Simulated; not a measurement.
Reactions of `FC#[C][GeH3]`.

Gas-phase electronic energies from the program, PBE0-D4/def2-TZVP geometries. CCSD(T)/CBS is the MP2 limit (def2-TZVPP, def2-QZVPP) plus CCSD(T) − MP2 in def2-TZVPP, frozen cores. This one scheme is used for every species, atoms too. Functionals use def2-TZVPP. Open shells (•) are unrestricted, without spin–orbit coupling. Spin–orbit coupling would lower the free atoms: a little for C, F; clearly for Ge. For Ge outer-core shells are correlated without core-valence functions, so the limit isn't a true one: a few kJ/mol of doubt a bond, and 10 to 20 or more in all where bonds break to atoms. Scalar relativity is left out up to krypton. Each species was taken in one conformer, which may not be the lowest.

```csv
reaction,ωB97M-V (kJ/mol),CCSD(T)/def2-SVP (kJ/mol),B2PLYP (kJ/mol),ωB97X-V (kJ/mol),CCSD(T)/CBS(def2) (kJ/mol)
`FC#[C][GeH3]` + NH₃ → `NC#CF` + GeH₄,89,77,92,86,101
`FC#[C][GeH3]` → `C#CF` + `[GeH2]`,182,188,185,197,192
`FC#[C][GeH3]` → 2 C• + F• + Ge• + 3 H•,2444,2326,2428,2456,2451
`FC#[C][GeH3]` + H–F → `FC#CF` + GeH₄,173,157,179,170,193
```

Largest T1 diagnostic: 0.013, for `C#CF`.

Wall-clock times of runs on species here (2 to 7 atoms): CCSD(T)/def2-SVP single point (8 runs), 0.15 to 2.5 s each; PBE0-D4/def2-TZVP vibrational analysis (8 runs), 1.2 to 54 s each. They ran on 2 threads of AMD EPYC 7R13 or Intel Xeon 6975P-C (where recorded). Some hosts were shared, so the times are rough. The program was a development build.
